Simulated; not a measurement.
Results of a calculation; reference values are marked as such.
Hf IX, 64 electrons, occupied as [Kr] 4d10 4f13 5s2 5p3.

Level of theory: scalar-relativistic Kohn-Sham, exchange-only r2SCAN, spin-unpolarised, spherical densities, finite nucleus; meta-GGA in the generalised Kohn-Sham scheme; Fermi nuclear charge, rms radius 5.347 fm (a radial shooting solver on a logarithmic mesh with Libxc functionals).

Energy parts (hartree):
part                   energy
total             -15055.1114
kinetic            16497.1799
electron-nucleus  -36847.6555
Hartree             5594.9697
exchange            -299.6055

Orbitals (lengths in bohr, moments of r in powers of bohr; <r^-3> diverges for s and p1/2):
\begin{tabular}{lrrrrr}
orbital & occ. & eigenvalue (hartree) & <r^-3> & <r^4> & <r> \\ \hline
1s & 2 & -2406.521 & - & 6.631e-07 & 0.01899 \\
2s & 2 & -416.4044 & - & 0.0001008 & 0.08036 \\
2p & 6 & -366.1195 & 17790 & 0.00007828 & 0.07173 \\
3s & 2 & -98.83730 & - & 0.003718 & 0.2084 \\
3p & 6 & -83.73476 & 3937 & 0.003980 & 0.2083 \\
3d & 10 & -65.82848 & 509.9 & 0.003099 & 0.1890 \\
4s & 2 & -23.81579 & - & 0.08839 & 0.4679 \\
4p & 6 & -18.82622 & 899.7 & 0.1168 & 0.4964 \\
4d & 10 & -12.33456 & 99.75 & 0.1728 & 0.5321 \\
4f & 13 & -5.13899 & 16.81 & 0.4886 & 0.6240 \\
5s & 2 & -6.70271 & - & 2.288 & 1.068 \\
5p & 3 & -5.35610 & 156.9 & 3.611 & 1.193 \\
5d & 0 & -3.63069 & 13.97 & 8.209 & 1.450 \\
5f & 0 & -2.08589 & 1.871 & 39.77 & 2.132 \\
6s & 0 & -2.92924 & - & 34.28 & 2.126 \\
6p & 0 & -2.47969 & 45.83 & 55.04 & 2.396 \\
\end{tabular}

The highest occupied level is 4f at -139.84 eV. The electron density at the nucleus is 1.282e+06 e/bohr^3 (large components only). For comparison, the ionisation energy in NIST's Atomic Spectra Database is 157 eV (theoretical). In exact Kohn-Sham theory the highest level is minus the ionisation energy, but local and semilocal functionals leave it too shallow, through self-interaction and a potential that decays too fast; potentials with the right tail come closer.

Beside tabulated values, note that spin-unpolarised runs miss the spin-polarisation part of the exchange energy of open shells.

Cost: the run behind this took 0.17 s of wall time on one thread (processor not recorded).
